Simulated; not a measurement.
Results of a calculation; reference values are marked as such.
Problem. Cf73+, configuration [Ar] 3d7. Code: a radial shooting solver on a logarithmic mesh with Libxc functionals. Model: scalar-relativistic Kohn-Sham, PBE, spin-unpolarised, spherical densities, point nucleus. Some entries of the table are withheld. Estimate them.

orbital,occ.,eigenvalue (hartree),<r^2> (bohr^2),<r> (bohr)
1s,2,-5195.089,(1),0.01236
2s,2,-1155.177,(2),0.05170
2p,6,-972.9761,0.002958,0.04910
3s,2,-429.4114,(3),0.1302
3p,6,-378.4110,(4),0.1345
3d,7,-342.4118,(5),(6)
4s,0,-218.7215,0.07173,0.2523
4p,0,-199.0292,0.07900,0.2639

Solution. 
(1) 1s <r^2> (bohr^2): 0.0002168
(2) 2s <r^2> (bohr^2): 0.003190
(3) 3s <r^2> (bohr^2): 0.01942
(4) 3p <r^2> (bohr^2): 0.02095
(5) 3d <r^2> (bohr^2): 0.01707
(6) 3d <r> (bohr): 0.1214

The run behind this took 0.09 s on one thread (processor not recorded).
